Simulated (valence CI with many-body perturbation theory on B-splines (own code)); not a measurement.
# Rf⁹¹⁺ in brief

Level of theory: valence CI with perturbative core correlation (CI+MBPT): three valence electrons over a frozen Dirac-Fock core [Ne], radial functions for each j: 11 s, 11 p, 10 d, 8 f, 5 g, 2 h, with the one-electron correlation potential Σ1 (screened to all orders), the two-electron term Σ2, the three-electron term Σ3, Breit, model QED; selected single and double excitations, second order for the rest, scaled by the run's own slope (own B-spline code, finite nucleus).

No measured spectrum was set against this ion. As an estimate, large intervals hold to a few tenths of a per cent, small ones and those within an open d or f shell to about a per cent.

Levels are named by their leading jj configuration (3d3/2^4 stands for four electrons in 3d with j = 3/2), which in mixed levels can hold well under half, so a name can repeat and another be missing.

Rates and lifetimes use the calculated energies. Strong lines usually hold to 10 to 20 %, long lifetimes can be off by a factor of two.

**Question.** What is the ground level?

**Answer.** (3s^2 3p1/2) J=1/2, composition 100 % 3s2 3p 2P°, g = 0.622.

**Question.** Name the longest-lived excited levels whose lifetime is computed, and their main decay.

**Answer.** (3s 3p3/2 3d5/2) J=9/2 at 40052 × 10³ cm⁻¹ lives 26.1 ps, mostly by M1 to (3s 3p1/2 3d5/2) J=7/2; (3s 3p1/2 3p3/2) J=5/2 at 18384 × 10³ cm⁻¹ lives 23.2 ps, mostly by E1 to (3s^2 3p3/2) J=3/2; (3s^2 3p3/2) J=3/2 at 16147 × 10³ cm⁻¹ lives 14.4 ps, mostly by M1 to (3s^2 3p1/2) J=1/2.

**Question.** Among levels below 70386 × 10³ cm⁻¹, which E1 lines absorb most strongly from the ground level?

**Answer.** to (3s^2 3d3/2) J=3/2 at 0.5218 nm, f = 0.973; to (3s 3p1/2 3p3/2) J=1/2 at 0.5329 nm, f = 0.348; to (3s^2 4d3/2) J=3/2 at 0.1478 nm, f = 0.198.

**Question.** How well does LS coupling describe the low levels?

**Answer.** Among the lowest 20 levels the leading LS term, summed over configurations, holds 60 % on average. For single configurations the figures are 56 % in LS and 92 % in jj coupling. Terms mix most in the J = 5/2 level at 27020 × 10³ cm⁻¹, where the leading one holds 37 %.

**Question.** Where does the other parity begin?

**Answer.** At (3s 3p1/2^2) J=1/2, 2417.6 × 10³ cm⁻¹.

**Question.** What is the ionisation energy?

**Answer.** 15985 eV; NIST lists 16000 ± 300 eV (theoretical).

The run behind this took 77 s on one thread of Arm Neoverse V1. The host was shared with other jobs.
